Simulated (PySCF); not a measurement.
Z-matrix (Å, degrees):
```
N
Si 1 1.7868
H 2 1.4764 1 104.52
H 2 1.4782 3 115.17 1 112.95
H 2 1.4807 3 114.72 4 135.88
Al 1 1.9242 5 144.49 2 179.16
H 6 1.5576 1 109.26 5 104.19
H 6 1.5579 7 141.62 1 179.90
```
Charge +1, spin multiplicity 3.

**Question.** What total energy and highest occupied spin orbital does B3LYP-D3(BJ)/def2-TZVP in PySCF give?

**Answer.** 
```yaml
total_energy: -16038.68 eV
highest_occupied_spin_orbital: -13.71 eV
```
